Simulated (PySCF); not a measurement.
**Pb(II) with different ligands**

Computed with PySCF 2.14.0, PBE0, def2-SVP on the ligands, density fitting, scalar-relativistic core potentials, no spin-orbit coupling, vacuum. The metal has def2-SVP with ECP60. Each complex is relaxed within the symmetry of a template of the same shape. Distances are means of the shortest metal–ligand contacts, charges and spins Mulliken's; removal energies are rigid, with the ligand's formal charge and no counterpoise, so too large; for an anion taken off a cation in vacuum most of it is the attraction of opposite charges, and multiply charged cations can part far more cheaply with an electron moved from ligand to metal. Ligands: Cp cyclopentadienyl, mal malondialdehyde enolate.

```csv
complex,point group,M–first ligand (Å),charge on M (e),HOMO–LUMO gap (eV),removal of one first-named ligand (eV),"strongest infrared band, degenerate modes summed (cm⁻¹)",unstable modes (below −25 cm⁻¹)
[PbF]+,C∞v,2.001,1.38,6.96,16.95,638,0
[Pb(Cp)]+,C5v,2.570,0.83,5.97,16.53,842,0
[Pb(NH2)]+,C2v,2.082,1.10,4.35,18.19,495,0
```

Q: What does the calculation give for [Pb(mal)]+?

A: point group: C2v, M–first ligand (Å): 2.205, charge on M (e): 1.20, HOMO–LUMO gap (eV): 4.30, removal of one first-named ligand (eV): 16.14, strongest infrared band, degenerate modes summed (cm⁻¹): 1677, unstable modes (below −25 cm⁻¹): 0.
```xyz
9

Pb    0.0000    0.0000   -0.4366
O     1.4475    0.0000    1.2267
O    -1.4475    0.0000    1.2267
C     1.2373    0.0000    2.4869
C    -1.2373    0.0000    2.4869
C     0.0000    0.0000    3.1336
H     2.1499    0.0000    3.1068
H    -2.1499    0.0000    3.1068
H     0.0000    0.0000    4.2245
```

One start shape was tried for each, so a minimum needn't be the lowest isomer.

Time and hardware: 13 of the runs behind this (PySCF; inputs of 2 to 11 atoms) took 0.1 to 87 s of wall time each (median 6.4 s), on 2 threads of various AMD EPYC, Arm Neoverse and Intel Xeon processors. The hosts were shared with other jobs, which can slow a run.
